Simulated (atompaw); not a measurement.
Cutoff test, einsteinium (Es), PAW (atompaw)

```
Element                 : Es
Generator               : atompaw 4.2.0.5
Type                    : PAW
Functional              : PBEsol
Relativity              : scalar-relativistic
Frozen core             : [Xe] 4f14 5d10 5f10
Valence charge          : 11
Reference configuration : 6s2 6p6 6d1 7s2 7p0
Partial waves           : 6s (bound): rc 2.20 bohr; 7s (bound): rc 2.75 bohr; 6p (bound): rc 2.45 bohr; 7p (bound, empty): rc 2.75 bohr; 6d (bound): rc 2.35 bohr; 6d channel at 0.03 Ry: rc 2.35 bohr
Local potential         : ultrasoft scheme with l = 3 at 1 Ry, radius 2.40 bohr
Core correction         : smooth core density matched at 1.60 bohr
Augmentation charge     : gaussian compensation charge, radius 2.15 bohr; PAW radius 2.75 bohr; waves and projectors: custom polynom vanderbiltortho
```

The pseudo-atom Hamiltonian at the reference potential is diagonalised in spherical Bessel functions j_l(qr) that vanish at 20 bohr, with q² up to the cutoff. All-electron valence levels (Ry): 6s -4.5768, 7s -0.3535, 6p -2.0353, 7p -0.0785, 6d -0.1271.

Task: How do the lowest levels (Ry) of each channel move with the cutoff, and are there ghosts?

Result:

```tsv
cutoff (Ry)	s #1	s #2	s #3	p #1	p #2	p #3	d #1	f #1	Σ f·Δε (mRy)
8	-4.5464	-0.3531	-0.0023	-1.9812	-0.0776	0.0491	-0.1075	0.0975	405.8
12	-4.5753	-0.3533	-0.0024	-2.0334	-0.0783	0.0489	-0.1256	0.0975	16.2
15	-4.5754	-0.3534	-0.0024	-2.0339	-0.0784	0.0489	-0.1268	0.0975	11.6
21	-4.5766	-0.3535	-0.0024	-2.0350	-0.0784	0.0488	-0.1270	0.0975	2.3
25	-4.5767	-0.3535	-0.0024	-2.0353	-0.0784	0.0488	-0.1270	0.0975	0.6
35	-4.5768	-0.3535	-0.0024	-2.0353	-0.0784	0.0488	-0.1271	0.0975	0.2
400	-4.5768	-0.3535	-0.0024	-2.0353	-0.0784	0.0488	-0.1271	0.0975	0.0
```

Result: no extra level below or beside the all-electron valence levels (s, p, d, f tested); 10 mRy is reached at 18 Ry and 1 mRy at 25 Ry.

Run time: the atompaw run behind this needed 23 s (wall time) on one thread (processor not recorded).
